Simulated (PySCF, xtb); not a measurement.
Al(Me)(PH2)2 (CH₇AlP₂), SMILES [CH3][Al]([PH2])[PH2].

xtb with GFN2-xTB at its own geometry gives an orbital gap of 3.15 eV and a dipole moment of 2.02 D.

Geometry: TPSSh-D3(BJ)/def2-SVP. The structure was generated by enumeration; whether it is a known compound was not checked. Other conformers were not sampled.

Q: What does PBE/def2-TZVP (PySCF) give? (The exact figures need the calculation; the answer reports its results.)

A: gap 3.83 eV (levels -5.78 and -1.96 eV), dipole 1.60 D.
